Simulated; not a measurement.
`BC[SiH](N)Cl` + `O[SiH3]` → `N[SiH](Cl)O[SiH3]` + `BC`  (ligand exchange at the Si–C bond)

Isolated molecules relaxed with PBE0-D4/def2-TZVP; ΔE leaves out vibrations. CCSD(T)/CBS is the MP2 limit (def2-TZVPP, def2-QZVPP) plus CCSD(T) − MP2 in def2-TZVPP, frozen cores. This one scheme is used for every species. DFT in def2-TZVPP. B3LYP here is the variant with VWN-RPA as its local correlation; programs differ in this. One conformer a species, not always the lowest.

`BC[SiH](N)Cl`:

Z-matrix (Å, degrees):
```
C
Si 1 1.869
B 1 1.541 2 109.5
H 1 1.095 2 106.2 3 123.9
H 1 1.096 2 102.3 3 -120.7
Cl 2 2.079 1 107.6 3 -49.1
N 2 1.703 1 109.4 3 -173.2
H 2 1.478 1 113.1 3 66.7
H 3 1.198 1 120.0 2 -79.2
H 3 1.195 1 121.3 2 98.7
H 7 1.008 2 120.4 1 49.4
H 7 1.008 2 119.4 1 -166.8
```

`O[SiH3]`:

Cartesian coordinates in Å:
```
O 0.630 0.447 -1.023
Si -0.164 0.027 0.359
H 0.745 -0.225 -1.695
H -1.555 -0.424 0.078
H -0.190 1.246 1.199
H 0.535 -1.071 1.082
```

`N[SiH](Cl)O[SiH3]`:

```xyz
11

N    -1.578   -1.087   -1.183
Si   -0.768    0.315   -0.691
Cl    0.685    0.977   -2.012
O    -0.007    0.003    0.705
Si    1.391    0.290    1.520
H    -1.110   -1.980   -1.183
H    -2.281   -1.036   -1.902
H    -1.739    1.417   -0.579
H     1.189   -0.169    2.915
H     2.507   -0.468    0.901
H     1.710    1.740    1.510
```

`BC`:

Cartesian coordinates in Å:
```
B -0.378 -0.088 0.789
C 0.349 0.101 -0.565
H -0.245 -1.096 1.424
H -1.141 0.740 1.200
H 1.276 -0.464 -0.679
H -0.357 -0.331 -1.296
H 0.495 1.138 -0.873
```

```csv
level,ΔE (kcal/mol),difference from CCSD(T)/CBS
PBE-D4,-22.5,3.3
r2SCAN-D4,-25.7,0.1
PBE0-D4,-23.9,1.9
B3LYP-D4,-26.9,-1.1
ωB97X-V,-25.8,0.0
ωB97M-V,-25.5,0.3
B2PLYP,-26.8,-1.0
PBE,-22.5,3.3
r2SCAN,-25.7,0.1
PBE0,-23.9,1.9
B3LYP,-27.0,-1.2
HF/def2-TZVPP,-31.7,-5.9
MP2/def2-TZVPP,-25.4,0.4
SCS-MP2/def2-TZVPP,-26.6,-0.8
CCSD/def2-TZVPP,-26.5,-0.7
CCSD(T)/def2-TZVPP,-25.6,0.2
HF/def2-QZVPP,-32.2,-6.4
MP2/def2-QZVPP,-25.6,0.2
SCS-MP2/def2-QZVPP,-26.9,-1.1
HF/CBS(def2),-32.2,-6.4
MP2/CBS(def2),-25.5,0.3
CCSD/CBS(def2),-26.7,-0.9
CCSD(T)/CBS,-25.8,0
```

Largest T1 diagnostic among the species: 0.011.

From PBE to PBE0 (25 % exact exchange), in def2-TZVPP and without D4, ΔE moves by −1.4 kcal/mol. In def2-TZVPP, CCSD(T) changes the Hartree–Fock value by +6.0 kcal/mol (the triples alone add +0.9 kcal/mol) and MP2 changes it by +6.3 kcal/mol.

CCSD(T)/CBS has its own doubt, a few kJ/mol and more with outer-core shells, so smaller differences from it don't rank the levels.

Wall-clock times of runs on species here (6 to 12 atoms): PBE0-D4/def2-TZVPP single point (4 runs), 1 to 3.2 s each on 2 to 4 threads, plus one NVIDIA H100 GPU for one of the runs; B97M-V/def2-TZVPP single point (3 runs), 2.7 to 3.5 s each on 2 threads, plus one NVIDIA H100 GPU for one of the runs; MP2/def2-QZVPP single point (3 runs), 4.3 to 22 s each on 2 to 4 threads, plus one NVIDIA H100 GPU for one of the runs; PBE0-D4/def2-TZVP vibrational analysis (3 runs), 22 to 54 s each on 2 threads, plus one NVIDIA H100 GPU for one of the runs. They ran on AMD EPYC 7R13 or Arm Neoverse V2 (where recorded). Some hosts and some GPUs were shared, and the program was a development build.
